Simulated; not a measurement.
Born–Oppenheimer molecular dynamics of C2H5NSi (9 atoms, charge 0, multiplicity 1). It starts at the highest image of a converged band. Of that band: Neighbouring images differ by up to 1.4 eV, so the band resolves the path poorly. A vibrational analysis at the climbing image gives one clearly imaginary mode, 1363i cm⁻¹: a first-order saddle point.

Theory: RKS PBE0-D4/def2-SVP.

```
ensemble                      : NVE (velocity Verlet)
time step                     : 0.5 fs
steps asked                   : 200
starting velocities drawn for : 100 K
seed                          : 5292
```

First frame:

```xyz
9
Properties=species:S:1:pos:R:3
C 0.130 1.379 -0.684
C -0.285 0.051 -0.735
Si -0.543 -2.400 0.406
N 0.088 -0.768 0.300
H -0.092 2.037 -1.532
H -1.131 1.012 -0.520
H 0.804 1.797 0.094
H 0.256 -2.698 1.694
H 0.774 -0.409 0.978
```

**Question.** How far do the bonds stretch over the last three quarters of this one trajectory? (Pairs bonded in most of those frames.)

**Answer.** 
```tsv
bond	mean (Å)	spread (Å)	shortest	longest
C1–C2	1.496	0.043	1.43	1.58
C1–H5	1.103	0.015	1.08	1.13
C1–H6	1.117	0.015	1.09	1.14
C1–H7	1.117	0.013	1.10	1.15
C2–N4	1.339	0.015	1.32	1.37
Si3–N4	1.793	0.037	1.73	1.86
Si3–H8	1.554	0.015	1.53	1.58
N4–H9	1.047	0.017	1.02	1.08
```

Mean temperature of the second half: 535 K. The conserved energy stayed within 0.093 meV per atom of its start (net change 0.063 meV per atom), so the integration is sound. The kinetic energy rose, since the run started high on the potential surface and went downhill. A run of 0.1 ps of so small a system gives no equilibrium averages. The orbitals stay closed-shell, which can raise the energy where a bond breaks towards radicals; this wasn't checked here.

Run time: 3.3 min on 2 threads of Intel(R) Xeon(R) 6975P-C (Granite Rapids) (shared host), peak memory 0.17 GiB.
